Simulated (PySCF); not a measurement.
Members of one series of related molecules.

All values: PBE0/def2-SVPD (PySCF) at GFN2-xTB geometries, gas phase, one conformer each. Core orbitals are frozen in the response; Δα² is half the sum of the squared differences of the principal polarisabilities.

Task: Rank by HOMO–LUMO gap, highest first.
A. `CCc1nnc(C)o1`
B. `n1c(oc(n1)C)SC`
C. `Clc1nnc(C2CC2)o1`
D. `Cc1nnc(C2CC2)o1`

Result: A (7.34 eV), D (7.00 eV), C (6.75 eV), B (6.41 eV).

Task: Rank by polarisability anisotropy Δα, highest first.
A. `[Cl:1][c:2]1[n:3][n:4][c:5]([CH:6]2[CH2:7][CH2:8]2)[o:9]1` with N4–C5–C6–C7 -146°
B. `[CH3:1][S:2][c:3]1[n:4][n:5][c:6]([CH3:7])[o:8]1` with C1–S2–C3–N4 0°
C. `[CH3:1][CH2:2][c:3]1[n:4][n:5][c:6]([CH3:7])[o:8]1` with C1–C2–C3–N4 -104°
D. `[CH3:1][c:2]1[n:3][n:4][c:5]([CH:6]2[CH2:7][CH2:8]2)[o:9]1` with N4–C5–C6–C7 -146°

Result: B (8.29 Å³), A (6.86 Å³), D (5.88 Å³), C (5.18 Å³).

All values together:

```csv
SMILES,change,formula,μ (D),HOMO (eV),LUMO (eV),α (Å³),Δα (Å³),electrons,α per electron (Å³)
Cc1nnc(C2CC2)o1,parent,C6H8N2O,3.92,-7.21,-0.21,12.37,5.88,66,0.187
CSc1nnc(C)o1,cPr replaced by SCH3,C4H6N2OS,1.69,-6.72,-0.31,12.61,8.29,68,0.185
Clc1nnc(C2CC2)o1,CH3 replaced by Cl,C5H5ClN2O,4.02,-7.49,-0.73,12.69,6.86,74,0.171
CCc1nnc(C)o1,cPr replaced by C2H5,C5H8N2O,3.59,-7.55,-0.21,11.02,5.18,60,0.184
```

Conformers: `[CH3:1][c:2]1[n:3][n:4][c:5]([CH:6]2[CH2:7][CH2:8]2)[o:9]1` with N4–C5–C6–C7 -146°; `[CH3:1][S:2][c:3]1[n:4][n:5][c:6]([CH3:7])[o:8]1` with C1–S2–C3–N4 0°; `[Cl:1][c:2]1[n:3][n:4][c:5]([CH:6]2[CH2:7][CH2:8]2)[o:9]1` with N4–C5–C6–C7 -146°; `[CH3:1][CH2:2][c:3]1[n:4][n:5][c:6]([CH3:7])[o:8]1` with C1–C2–C3–N4 -104°.

Task: Give the shifts from the parent, `Cc1nnc(C2CC2)o1`.

Result: 
```
          SMILES  change in μ (D)  change in HOMO (eV)  change in LUMO (eV)  change in mean α (Å³)
    CSc1nnc(C)o1            -2.23                +0.49                -0.10                  +0.24
Clc1nnc(C2CC2)o1            +0.10                -0.28                -0.52                  +0.32
    CCc1nnc(C)o1            -0.33                -0.34                 0.00                  -1.35
```

Run times: 4 timed runs behind this (TDDFT PBE0/def2-SVPD; inputs of 14 to 17 atoms) took 40 to 55 s of wall time each, on one thread of Arm Neoverse V1 or Arm Neoverse V2 (where recorded). Some hosts were shared, so the times are rough.
